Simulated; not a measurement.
`C[S][Zn][OH]`. The species carries charge 0 and has multiplicity 1. Geometry: relaxed with PBE0-D4/def2-TZVP. It is one conformer, not always the lowest.

```xyz
8

C    -1.603    0.304   -0.253
S    -0.761   -1.255    0.180
Zn    1.308   -0.678    0.170
O     3.026   -0.244    0.055
H    -2.668    0.077   -0.274
H    -1.429    1.079    0.492
H    -1.307    0.663   -1.238
H     3.435    0.054    0.869
```

Q: What is the dipole moment at B3LYP/def2-TZVPP? (Estimate.)

A: Computed: 1.91 D, with components (-0.83, 1.44, 0.94) D in this frame, pointing from negative to positive charge.

Q: And with PBE, r2SCAN, ωB97M-V? (Best estimate.)

A: the program gave: PBE 1.86 D, r2SCAN 1.93 D, ωB97M-V 1.89 D.

Q: Give the Mulliken charges with B3LYP, ωB97M-V, PBE in def2-TZVPP. (Estimate.)

A: Computed: 
```json
{"atom": "C1", "B3LYP": "-0.26", "ωB97M-V": "-0.34", "PBE": "-0.26"}
{"atom": "S2", "B3LYP": "-0.23", "ωB97M-V": "-0.21", "PBE": "-0.21"}
{"atom": "Zn3", "B3LYP": "0.45", "ωB97M-V": "0.47", "PBE": "0.35"}
{"atom": "O4", "B3LYP": "-0.50", "ωB97M-V": "-0.50", "PBE": "-0.44"}
{"atom": "H5", "B3LYP": "0.12", "ωB97M-V": "0.14", "PBE": "0.12"}
{"atom": "H6", "B3LYP": "0.12", "ωB97M-V": "0.14", "PBE": "0.13"}
{"atom": "H7", "B3LYP": "0.12", "ωB97M-V": "0.14", "PBE": "0.13"}
{"atom": "H8", "B3LYP": "0.19", "ωB97M-V": "0.17", "PBE": "0.19"}
```

B3LYP here is the variant with VWN-RPA as its local correlation; programs differ in this.

Wall times of runs on this molecule (8 atoms): PBE0-D4/def2-TZVPP single point, 1.9 s; wB97M-V/def2-TZVPP single point, 6 s; PBE0-D4/def2-TZVP relaxation, 35 s. They ran on 4 threads of Intel Xeon Platinum 8488C. The hosts were shared with other jobs. The program was a development build.
